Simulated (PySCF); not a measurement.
Ranking problems on computed properties.

Species are written as SMILES; each is one conformer at its optimised geometry, gas phase (atoms past krypton carry core potentials, spin–orbit coupling is left out); the electronic structure was computed with PySCF and density fitting.

Dipoles, sizes and rotational constants follow the conformer. The torsions of the flexible species, by atom-mapped SMILES:
- `[CH2:1]=[CH:2][C:3]([CH3:4])([CH3:5])[CH3:6]`: C1–C2–C3–C4 121°
- `[CH2:1]=[CH:2][C@H:3]([CH3:4])[CH2:5][CH3:6]`: C1–C2–C3–C4 -117°, C2–C3–C5–C6 -62°
- `[CH3:1][C:2]([CH3:3])([CH3:4])[c:5]1[cH:6][cH:7][cH:8][cH:9][n:10]1`: C1–C2–C5–C6 60°
- `[CH3:1][CH2:2][N:3]([CH3:4])[c:5]1[cH:6][cH:7][cH:8][cH:9][cH:10]1`: C1–C2–N3–C4 86°, C2–N3–C5–C6 172°
- `[CH3:1]/[CH:2]=[CH:3]/[CH2:4][CH2:5][CH3:6]`: C2–C3–C4–C5 -120°, C3–C4–C5–C6 65°
- `[CH3:1][CH2:2]/[CH:3]=[CH:4]/[CH2:5][CH3:6]`: C1–C2–C3–C4 118°, C3–C4–C5–C6 118°
- `[CH3:1][N:2]([CH3:3])[AlH2-:4][O+:5]([CH3:6])[CH3:7]`: C1–N2–Al4–O5 83°, N2–Al4–O5–C6 32°

Question: Rank by smallest rotational constant, lowest first (PBE0-D3(BJ)/def2-SVP).
A. `[H][In]([H])([H])(<-[N]#CC)<-[N]#CC`
B. `C=C[C@H](C)CC`
C. `CC(C)(C)c1ccccn1`
D. `CCN(C)c1ccccc1`
E. `CC/C=C/CC`
F. `C(CC)/C=C/C`
G. `N#CC=[Se]`
H. `C(C(C)(C)C)=C`

Answer: A (0.362 GHz), D (0.739 GHz), C (0.849 GHz), E (1.285 GHz), F (1.458 GHz), B (1.848 GHz), G (2.045 GHz), H (2.635 GHz).

Question: Give the two extremes of that set in cm⁻¹.

Answer: `[H][In]([H])([H])(<-[N]#CC)<-[N]#CC`: 0.0121 cm⁻¹; `C=CC(C)(C)C`: 0.0879 cm⁻¹.

Question: Rank by electronic spatial extent ⟨r²⟩ about the centre of nuclear charge, lowest first (CAM-B3LYP/def2-SVPD at PBE0-D3(BJ)/def2-SVP geometries).
A. `C/C=C/CCC`
B. `CC/C=C/CC`
C. `N#CC=[Se]`
D. `C[S+](C)[GaH3-]`
E. `C(C)[C@H](C=C)C`
F. `C[N](C)[AlH2-][O+](C)C`

Answer: C (513 bohr²), E (739 bohr²), D (811 bohr²), A (896 bohr²), B (996 bohr²), F (1249 bohr²).

Question: By how much do the two ends of that ranking differ?

Answer: By 736 bohr², between `C[N](C)[AlH2-][O+](C)C` and `N#CC=[Se]`.

Question: Rank by lowest triplet excitation (Tamm–Dancoff), lowest first (TDA CAM-B3LYP/def2-SVPD at PBE0-D3(BJ)/def2-SVP geometries).
A. `C[Se][Ag]<-[C-]#[O+]`
B. `[O+]#[C-]->[Au][F]`
C. `[H][In]([H])([H])(<-[N]#CC)<-[N]#CC`
D. `C[S+](C)[GaH3-]`
E. `N#CC=[Se]`
F. `C=C[C@H](C)CC`

Answer: E (1.04 eV), A (2.75 eV), F (4.39 eV), B (4.97 eV), D (5.96 eV), C (6.12 eV).

Question: Give the two extremes of that set in kJ/mol.

Answer: `N#CC=[Se]`: 100 kJ/mol; `[H][In]([H])([H])(<-[N]#CC)<-[N]#CC`: 590 kJ/mol.

Question: Rank by static isotropic polarisability, highest first (CAM-B3LYP/def2-SVPD at PBE0-D3(BJ)/def2-SVP geometries).
A. `C=C[C@H](C)CC`
B. `[O+]#[C-]->[Au][F]`
C. `C[Se][Ag]<-[C-]#[O+]`
D. `C[N](C)[AlH2-][O+](C)C`
E. `C[S+](C)[GaH3-]`
F. `C(C)/C=C/CC`
G. `N#CC=[Se]`
H. `[H][In]([H])([H])(<-[N]#CC)<-[N]#CC`

Answer: H (107.6 au), D (94.9 au), C (92.7 au), E (82.6 au), F (77.6 au), A (75.5 au), G (58.0 au), B (43.0 au).

Question: Rank by lowest singlet excitation, highest first (TDDFT CAM-B3LYP/def2-SVPD at PBE0-D3(BJ)/def2-SVP geometries).
A. `[H][In]([H])([H])(<-[N]#CC)<-[N]#CC`
B. `C=C[C@H](C)CC`
C. `C(=C\C)/CCC`
D. `CC/C=C/CC`
E. `C[Se][Ag]<-[C-]#[O+]`
F. `C(C#N)=[Se]`
G. `C[N]([AlH2-][O+](C)C)C`

Answer: B (7.38 eV), D (7.06 eV), C (6.93 eV), A (6.48 eV), G (5.34 eV), E (2.80 eV), F (1.55 eV).

Question: Rank by HOMO–LUMO gap, lowest first (CAM-B3LYP/def2-SVPD at PBE0-D3(BJ)/def2-SVP geometries).
A. `C=C[C@@H](CC)C`
B. `[O+]#[C-]->[Au][F]`
C. `[H][In]([H])([H])(<-[N]#CC)<-[N]#CC`
D. `N#CC=[Se]`
E. `C[N](C)[AlH2-][O+](C)C`

Answer: D (5.60 eV), E (7.78 eV), C (8.53 eV), B (9.20 eV), A (10.16 eV).

Wall-clock times: PBE0-D3(BJ)/def2-SVP geometry optimisation (8 runs, 5 to 23 atoms), 16 s to 3.3 min each; TDDFT CAM-B3LYP/def2-SVPD (9 runs, 4 to 21 atoms), 20 s to 5.4 min each. They ran on one thread of AMD EPYC or Intel Xeon Platinum 8259CL (where recorded). Each time covers all that its run computed. Some hosts were shared with other jobs, which can slow a run.
